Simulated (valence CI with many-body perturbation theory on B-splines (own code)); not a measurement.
Results of a calculation; reference values are marked as such.
Basis-set convergence for Rf³²⁺

Method: relativistic CI+MBPT: four valence electrons over a frozen Dirac-Fock core [Xe] 4f14, radial functions for each j: 7 s, 7 p, 8 d, 6 f, 4 g, 1 h, with the one-electron correlation potential Σ1 (screened to all orders), the two-electron term Σ2, the three-electron term Σ3, Breit, model QED; selected single and double excitations, second order for the rest, scaled by the run's own slope (own B-spline code, finite nucleus).

The last digits are not significant, and no measured levels were compared; by estimate large intervals hold to a few tenths of a per cent, small ones and those within an open d or f shell to about a per cent. Only levels of the ground parity were solved; by the run's estimate the other parity begins above the list, which can be wrong where configurations are misplaced.

The reference run has the lowest level (5d3/2^4) J=0 and an ionisation energy of 1037.19 eV. Its largest variational space holds 18025 state functions.

Levels are named by their leading jj configuration (3d3/2^4 stands for four electrons in 3d with j = 3/2), which in mixed levels can hold well under half, so a name can repeat and another be missing. Letters in brackets count levels of one name in rising energy.

Changed runs:
A. basis 6 s, 6 p, 5 d, 5 f, 1 g
B. basis 5 s, 5 p, 4 d, 4 f

Excitation energies of the reference run in cm⁻¹, and shifts in cm⁻¹:

```tsv
Level	Reference	A	B
(5d3/2^3 5d5/2) J=1	178001	-255	-546
(5d3/2^3 5d5/2) J=4	207894	-44	+398
(5d3/2^3 5d5/2) J=2	213053	-122	+462
(5d3/2^3 5d5/2) J=3	220110	-83	+638
(5d3/2^2 5d5/2^2) J=2 [a]	376581	-308	-256
(5d3/2^2 5d5/2^2) J=0 [a]	376847	-288	-636
(5d3/2^2 5d5/2^2) J=4 [a]	385422	-268	-183
(5d3/2^2 5d5/2^2) J=3 [a]	387616	-311	-128
(5d3/2^2 5d5/2^2) J=5	398728	-176	+374
(5d3/2^2 5d5/2^2) J=1	407538	-180	+542
(5d3/2^2 5d5/2^2) J=6	407688	-90	+694
(5d3/2^2 5d5/2^2) J=3 [b]	414748	-119	+883
Ionisation energy (eV)	1037.19	-0.07	-0.16
```

Time and hardware: 3 timed runs behind this needed 43 to 65 s of wall time each, on one thread of Arm Neoverse V2. The hosts were shared with other jobs, which can slow a run.
